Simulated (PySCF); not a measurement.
Several orderings of computed values.

All species are isolated and taken at one optimised geometry, non-relativistic unless stated. Electronic properties by PySCF.

Dipoles, sizes and rotational constants follow the conformer. The torsions of the flexible species, by atom-mapped SMILES:
- `[Cl:1][CH:2]([Cl:3])[C:4]1=[CH:5][CH2:6][c:7]2[cH:8][cH:9][cH:10][cH:11][c:12]21`: Cl1–C2–C4–C5 118°
- `[CH2:1]=[CH:2][SiH2:3][SiH2:4][SiH3:5]`: C1–C2–Si3–Si4 -110°, C2–Si3–Si4–Si5 180°
- `[CH:1]#[C:2][c:3]1[p:4][cH:5][c:6]([CH:7]2[CH2:8][CH2:9]2)[s:10]1`: C5–C6–C7–C8 35°
- `[F:1][CH:2]1[CH2:3][P:4]([n:5]2[cH:6][cH:7][cH:8][cH:9]2)[CH2:10]1`: C3–P4–N5–C6 140°
- `[CH3:1][C:2](=[O:3])[c:4]1[cH:5][cH:6][n+:7]([GaH3-:8])[cH:9][cH:10]1`: C1–C2–C4–C5 -178°
- `[SiH3:1][CH2:2][CH2:3][SiH2:4][Cl:5]`: Si1–C2–C3–Si4 67°, C2–C3–Si4–Cl5 50°

Question: Rank by electronic spatial extent ⟨r²⟩ about the centre of nuclear charge, highest first (CAM-B3LYP/def2-SVPD at PBE0-D3(BJ)/def2-SVP geometries).
A. `C=C[SiH2][SiH2][SiH3]`
B. `FC1CP(N2C=CC=C2)C1`
C. `ClC(Cl)C1=CCc2ccccc21`
D. `C#CC1=PC=C(C2CC2)S1`

Answer: C (2592 bohr²), D (2177 bohr²), B (1742 bohr²), A (1480 bohr²).

Question: Give the two extremes of that set in Å².

Answer: `C=C[SiH2][SiH2][SiH3]`: 415 Å²; `ClC(Cl)C1=CCc2ccccc21`: 726 Å².

Question: Rank by lowest singlet excitation, highest first (TDDFT CAM-B3LYP/def2-SVPD at PBE0-D3(BJ)/def2-SVP geometries).
A. `[SiH2]([SiH3])[SiH2]C=C`
B. `ClC(Cl)C1=CCC2=CC=CC=C21`
C. `C1(CP(C1)n1cccc1)F`
D. `s1c(cpc1C#C)C1CC1`

Answer: A (6.24 eV), C (5.85 eV), B (5.04 eV), D (4.06 eV).

Question: Rank by HOMO–LUMO gap, highest first (CAM-B3LYP/def2-SVPD at PBE0-D3(BJ)/def2-SVP geometries).
A. `C#Cc1pcc(C2CC2)s1`
B. `FC1CP(N2C=CC=C2)C1`
C. `C=C[SiH2][SiH2][SiH3]`
D. `ClC(Cl)C1=CCc2ccccc21`

Answer: C (9.06 eV), B (8.60 eV), D (7.72 eV), A (6.57 eV).

Question: By how much do the two ends of that ranking differ?

Answer: By 2.49 eV, between `C=C[SiH2][SiH2][SiH3]` and `C#Cc1pcc(C2CC2)s1`.

Question: Rank by HOMO energy, highest first (CAM-B3LYP/def2-SVPD at PBE0-D3(BJ)/def2-SVP geometries).
A. `[SiH3][SiH2][SiH2]C=C`
B. `FC1CP(n2cccc2)C1`
C. `C#CC1=PC=C(C2CC2)S1`
D. `ClC(Cl)C1=CCc2ccccc21`

Answer: C (-7.44 eV), B (-7.59 eV), D (-7.84 eV), A (-8.71 eV).

Question: Rank by smallest rotational constant, highest first (PBE0-D3(BJ)/def2-SVP).
A. `C=C[SiH2][SiH2][SiH3]`
B. `CC(=O)C1=CC=[N+]([GaH3-])C=C1`
C. `ClC(Cl)C1=CCc2ccccc21`
D. `[SiH3]CC[SiH2]Cl`
E. `c1n(ccc1)P1CC(F)C1`

Answer: D (1.065 GHz), A (0.799 GHz), E (0.652 GHz), C (0.454 GHz), B (0.328 GHz).

Wall times: PBE0-D3(BJ)/def2-SVP geometry optimisation (5 runs, 14 to 20 atoms), 44 s to 8.9 min each; TDDFT CAM-B3LYP/def2-SVPD (4 runs, 15 to 20 atoms), 1.7 to 7.9 min each. They ran on one thread of various Arm Neoverse processors (where recorded). This isn't a like-for-like benchmark. Some hosts were shared with other jobs.
